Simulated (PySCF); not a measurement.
Here is a job for PySCF.
```python
from pyscf import gto, scf, dft

mol = gto.M(
    atom='''
C     1.33725168    0.06656417   -0.44632930
C     0.74388758   -1.18028188    0.20726565
O    -0.36206640   -0.80065599    1.09365955
C    -1.36293544   -0.01520123    0.36272443
C    -0.69648336    1.19122689   -0.29626356
O     0.34124733    0.76976439   -1.14428956
H     2.09036655   -0.21854948   -1.18243169
H     1.80952077    0.70914008    0.31370797
H     1.47288917   -1.72433803    0.80850751
H     0.31250458   -1.84571437   -0.54378494
H     0.00257401   -0.23714095    1.81212863
H    -1.78215035   -0.68736273   -0.38922402
H    -2.13707398    0.27198446    1.07488037
H    -0.31701144    1.88511998    0.47062106
H    -1.41538955    1.72014615   -0.92374809
''',
    basis='3-21g',
    charge=1,
    verbose=3,
)

mf = dft.RKS(mol)
mf.xc = 'pbe0'
mf.kernel()
```

Q: What is the computed Mulliken (on the basis functions themselves) charges in atom order (PBE0/3-21G (PySCF))?

A: C1 -0.21, C2 -0.29, O3 -0.48, C4 -0.29, C5 -0.21, O6 -0.47, H7 0.32, H8 0.25, H9 0.33, H10 0.34, H11 0.48, H12 0.34, H13 0.33, H14 0.25, H15 0.32

Q: What is the computed nuclear repulsion energy (PBE0/3-21G)?

A: 275.5911 Eh

Q: Estimate the HOMO-LUMO gap that PBE0/3-21G returns for this input.

A: 7.66 eV

Q: Estimate the HOMO energy that PBE0/3-21G returns for this input.

A: -12.28 eV

Q: Predict the total energy from PBE0/3-21G.

A: -611.882385 Ry

Q: Roughly what does it cost on one core?

A: about 13 core-seconds (a rough figure).
